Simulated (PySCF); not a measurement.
Dy(NC)3 relaxed at several levels

Computed with PySCF 2.14.0, def2-SVP on the ligands, density fitting, scalar-relativistic core potentials, no spin-orbit coupling, vacuum. Each row is relaxed at its own level from the same template. Distances are means of the shortest metal–ligand contacts, charges and spins Mulliken's; removal energies are rigid, with the ligand's formal charge and no counterpoise, so too large; for an anion taken off a cation in vacuum most of it is the attraction of opposite charges, and multiply charged cations can part far more cheaply with an electron moved from ligand to metal. lcecp potentials hold a fixed number of 4f electrons in the core, out of states, spins and gaps. Ligands: NC cyanide bound by N.

| level | basis on the metal | point group | M–NC (Å) | charge on M (e) | removal of one NC (eV) | strongest infrared band, degenerate modes summed (cm⁻¹) | unstable modes (below −25 cm⁻¹) |
| --- | --- | --- | --- | --- | --- | --- | --- |
| PBE | lcecp-1-SVP with ECP55 | D3h | 2.204 | 1.19 | 9.02 | – | 1 (soft) |
| r2SCAN | lcecp-1-SVP with ECP55 | D3h | 2.204 | 1.38 | 8.99 | – | not given |

(1) What does the calculation give for PBE0, lcecp-1-SVP with ECP55?

Members with unstable modes aren't minima as they stand: saddle points kept by symmetry or, where the modes are soft, flat surfaces and noise. One start shape was tried for each, so a minimum needn't be the lowest isomer.

Results:

(1) point group: D3h, M–NC (Å): 2.198, charge on M (e): 1.38, removal of one NC (eV): 9.04, strongest infrared band, degenerate modes summed (cm⁻¹): 2132, unstable modes (below −25 cm⁻¹): 0.
```xyz
7

Dy    0.0000    0.0000    0.0000
N     2.1975    0.0000    0.0000
C     3.3846    0.0001    0.0000
N    -1.0988    1.9031    0.0000
C    -1.6923    2.9311    0.0000
N    -1.0987   -1.9031    0.0000
C    -1.6922   -2.9311    0.0000
```

Cost: 11 timed runs behind this (inputs of 7 atoms) needed 0.9 to 50 s of wall time each (median 20 s), on 2 threads of Arm Neoverse V1 or Arm Neoverse V2. The hosts were shared, so the times are rough.
